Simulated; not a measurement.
Reactions of C$_{2}$H$_{9}$AlSi (`C[SiH](C)[AlH2]`).

Calculated with an electronic-structure code (gas phase, PBE0-D4/def2-TZVP geometries, no zero-point term in ΔE). CBS: MP2 limit from def2 TZ/QZ plus the TZ coupled-cluster correction, frozen cores. This one scheme is used for every species. DFT in def2-TZVPP. For Br, Ga, Ge outer-core shells are correlated without core-valence functions, which leaves a few kJ/mol of doubt a bond. Scalar relativity is left out up to krypton. Each species was taken in one conformer, which may not be the lowest.

| reaction | CCSD(T)/CBS(def2) (kcal/mol) |
| --- | --- |
| `C[SiH](C)[AlH2]` + `OBCBr` → `OB[CH2][AlH2]` + `C[SiH](C)Br` | -46.6 |
| `C[SiH](C)[AlH2]` + `N[CH2][GeH2][NH2]` → `C[SiH](N)[AlH2]` + `[CH3][GeH2][CH2]N` | -7.6 |
| `C[SiH](C)[AlH2]` + `CB(N)O[SiH3]` → `C[SiH]([AlH2])O[SiH3]` + `CB(C)N` | 2.7 |
| `C[SiH](C)[AlH2]` + `[NH2][GaH2]` → `C[SiH](C)[NH][GaH2]` + `[AlH3]` | ? |
| `C[SiH](C)[AlH2]` + GeH₄ → `C[SiH](C)[GeH3]` + `[AlH3]` | ? |
| `C[SiH](C)[AlH2]` + `CCO` → `CC[O][AlH2]` + `C[SiH2]C` | -35.7 |
| `C[SiH](C)[AlH2]` + `[SiH3][AlH][Cl]` → `C[SiH](C)[AlH][Cl]` + `[AlH2][SiH3]` | -0.9 |

Fill in the missing values. (Estimate.)

The calculation gave: `C[SiH](C)[AlH2]` + `[NH2][GaH2]` → `C[SiH](C)[NH][GaH2]` + `[AlH3]`: -16.9 kcal/mol; `C[SiH](C)[AlH2]` + GeH₄ → `C[SiH](C)[GeH3]` + `[AlH3]`: -5.5 kcal/mol.

Largest T1 diagnostic: 0.014, for `[NH2][GaH2]`.

Wall-clock times of runs on species here: PBE0-D4/def2-TZVP vibrational analysis (15 runs), 6 s to 4.5 min each. They ran on 2 to 4 threads of various AMD EPYC, Arm Neoverse and Intel Xeon processors (where recorded), plus one NVIDIA H100 GPU for one of the runs. Some shared hosts and GPUs; development build.
